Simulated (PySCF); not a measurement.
## Highest orbital energy against ionisation energy along the 6p block

Calculated with PySCF 2.14, no spin-orbit coupling. Each cell gives −ε(HOMO) / ΔSCF in eV; NIST values include spin-orbit coupling, (s) semi-empirical, (t) theoretical.

```json
{"species": "Tl⁺ (aug-cc-pVQZ-PP with ECP60MDF, ECP)", "UHF": "18.720 / 18.363", "LDA": "16.668 / 20.973", "PBE": "16.268 / 20.506", "PBE0": "17.129 / 20.189", "r2SCAN": "16.479 / 20.321", "NIST (lowest levels)": "20.428"}
{"species": "Pb⁺ (aug-cc-pVQZ-PP with ECP60MDF, ECP)", "UHF": "13.479 / 13.209", "LDA": "10.322 / 13.917", "PBE": "10.218 / 13.709", "PBE0": "11.183 / 13.737", "r2SCAN": "10.525 / 13.810", "NIST (lowest levels)": "15.032"}
{"species": "Bi⁺ (aug-cc-pVQZ-PP with ECP60MDF, ECP)", "UHF": "15.671 / 15.308", "LDA": "12.109 / 15.979", "PBE": "12.003 / 15.762", "PBE0": "13.085 / 15.822", "r2SCAN": "12.371 / 15.912", "NIST (lowest levels)": "16.703"}
{"species": "Po⁺ (aug-cc-pVQZ-PP with ECP60MDF, ECP)", "UHF": "17.906 / 17.468", "LDA": "13.900 / 18.038", "PBE": "13.803 / 17.830", "PBE0": "15.009 / 17.933", "r2SCAN": "14.256 / 18.068", "NIST (lowest levels)": "19.3 ± 1.7 (s)"}
{"species": "At⁺ (aug-cc-pVQZ-PP with ECP60MDF, ECP)", "UHF": "17.297 / 16.641", "LDA": "13.953 / 18.063", "PBE": "13.750 / 17.720", "PBE0": "14.881 / 17.721", "r2SCAN": "14.007 / 17.673", "NIST (lowest levels)": "17.88 ± 0.02 (s)"}
{"species": "Rn⁺ (aug-cc-pVQZ-PP with ECP60MDF, ECP)", "UHF": "19.569 / 18.833", "LDA": "15.798 / 20.162", "PBE": "15.599 / 19.818", "PBE0": "16.847 / 19.857", "r2SCAN": "15.913 / 19.814", "NIST (lowest levels)": "18.99 ± 0.06 (t)"}
```

Task: How far is −ε(HOMO) from ΔSCF on average for each method, and why?

Result: UHF 0.47 eV; LDA -4.06 eV; PBE -3.95 eV; PBE0 -2.85 eV; r2SCAN -3.67 eV. Hartree-Fock orbital energies lack relaxation and so exceed the ΔSCF value; semilocal functionals have convex E(N) from self-interaction, so their HOMO lies far too high; exact exchange moves hybrids part of the way back.
